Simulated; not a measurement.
Ru3C9Se2O9 (relaxed from a model of Ru3(CO)9Se2, whose bonding it doesn't keep). Charge 0, multiplicity 1. Geometry PBE-D4/def2-SVP.

```csv
atom,x (Å),y (Å),z (Å)
Ru1,-1.1962,0.4720,-0.5023
C2,-1.4449,2.2545,-1.0811
O3,-1.5914,3.3532,-1.4200
C4,-2.8160,0.4158,0.4712
O5,-3.8009,0.3890,1.0816
C6,-1.8338,-0.3765,-2.0745
O7,-2.3385,-0.8062,-3.0302
Ru8,0.5280,1.0238,1.7044
C9,2.1207,0.5916,2.6090
O10,3.1066,0.3083,3.1499
C11,-0.6177,1.0719,3.2243
O12,-1.3189,1.0955,4.1463
C13,0.7508,2.9147,1.6937
O14,0.8864,4.0652,1.6798
Ru15,0.7679,-1.5226,-1.1476
C16,1.2464,-1.3216,-2.9886
O17,1.5501,-1.1933,-4.0973
C18,-0.1346,-3.1828,-1.4438
O19,-0.6752,-4.1921,-1.6084
C20,2.3898,-2.2600,-0.5852
O21,3.3960,-2.7001,-0.2155
Se22,-0.3059,-1.3025,1.1326
Se23,1.3315,0.9022,-0.6981
```

In the def2 sets Ru takes a core potential; there is no spin–orbit coupling. Single mean-field runs in def2-SVP, def2-TZVP are fitted with def2-universal-jkfit.

Estimate the orbital energies around the gap (eV) with PBE-D4/def2-SVP, PBE-D4/def2-TZVP, r2SCAN-D4/def2-TZVP, r2SCANh-D4/def2-TZVP, PBE0-D4/def2-TZVP.


```csv
orbital,PBE-D4/def2-SVP,PBE-D4/def2-TZVP,r2SCAN-D4/def2-TZVP,r2SCANh-D4/def2-TZVP,PBE0-D4/def2-TZVP
HOMO−5,-6.99,-7.11,-7.38,-7.79,-8.21
HOMO−4,-6.82,-6.94,-7.18,-7.57,-7.99
HOMO−3,-6.76,-6.90,-7.14,-7.49,-7.86
HOMO−2,-6.71,-6.83,-7.08,-7.47,-7.83
HOMO−1,-6.47,-6.61,-6.83,-7.17,-7.52
HOMO,-6.15,-6.30,-6.47,-6.75,-7.06
LUMO,-3.83,-3.98,-4.01,-3.73,-3.29
LUMO+1,-3.48,-3.62,-3.56,-3.24,-2.77
LUMO+2,-3.02,-3.18,-3.15,-2.83,-2.34
LUMO+3,-2.84,-3.01,-2.93,-2.58,-2.08
LUMO+4,-2.19,-2.34,-2.23,-1.85,-1.34
LUMO+5,-2.15,-2.30,-2.16,-1.80,-1.33
```

Wall times with 23 atoms in the input: PBE-D4/def2-SVP single point, 2.7 s; PBE-D4/def2-TZVP single point, 4.2 s; r2SCAN-D4/def2-TZVP single point, 5.5 s; PBE0-D4/def2-TZVP single point, 6.5 s; r2SCANh-D4/def2-TZVP single point, 8.6 s. They ran on one NVIDIA H100 GPU, with 2 threads of AMD EPYC 7R13. Each time covers all that its run computed. The hosts and some GPUs were shared, so the times are rough. The program was a development build.
